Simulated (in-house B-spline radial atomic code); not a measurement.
**Lr3+: [Xe] 4f14 5d9 5f14 6s2 6p6 8g1 (an excited or competing configuration)**

Computed with an all-electron radial atomic-structure program (B-spline basis): Dirac-Hartree-Fock, average of configuration, Fermi nucleus of rms radius 5.94651 fm.

Effective charges: Z_r = [3n² - l(l+1)]/(2<r>) from the radius, Z_e = n√(-2ε) from the energy, and Slater's rules. Values are occupation-weighted means over j. An effective charge above Z reflects the relativistic contraction of the inner shells.

```tsv
shell	electrons	ε (eV)	<r> (bohr)	Z_r	Z_e	Slater
1s	2	-154240	0.01143	131.22	106.47	102.70
2s	2	-30383	0.04703	127.59	94.51	98.85
2p	6	-24847	0.04526	110.46	85.47	98.85
3s	2	-8067.2	0.1233	109.53	73.05	91.75
3p	6	-6526.5	0.129	96.90	65.71	91.75
3d	10	-5106.7	0.1202	87.32	58.12	81.85
4s	2	-2269.9	0.2655	90.40	51.67	75.25
4p	6	-1754.4	0.2879	79.90	45.42	75.25
4d	10	-1223	0.3008	69.82	37.92	63.85
4f	14	-741.66	0.2894	62.20	29.53	52.45
5s	2	-583.94	0.539	69.57	32.76	45.35
5p	6	-412.23	0.6066	60.18	27.52	45.35
5d	9	-227.4	0.7036	49.03	20.44	32.20
6s	2	-125.07	1.171	46.12	18.19	14.20
6p	6	-78.828	1.424	37.22	14.44	14.20
5f	14	-63.567	0.9385	33.56	10.81	21.45
8g	1	-3.4121	21.4	4.02	4.01	-
```

The least bound orbital is 8g7/2 at -3.412 eV, and it is also the most diffuse (<r> = 21.4 bohr). The part-filled 5d shell lies below the filled 5f shell in orbital energy.

Spin-orbit splittings of the orbital energies (j = l + 1/2 above j = l - 1/2 when positive): 2p 6836 eV, 3p 1635 eV, 3d 304.4 eV, 4p 454.5 eV, 4d 79.63 eV, 4f 22.25 eV, 5p 120 eV, 5d 18.14 eV, 6p 22.26 eV, 5f 3.033 eV, 8g -0.0009361 eV.

For the 1s electron the small component carries 16.7 % of the norm, the zero-frequency Breit interaction raises the level by 766.1 eV, self-energy by 565.1 eV, and vacuum polarisation lowers it by 169.1 eV.

Run time: the run behind this took 4.5 s of wall time on one thread (processor not recorded).
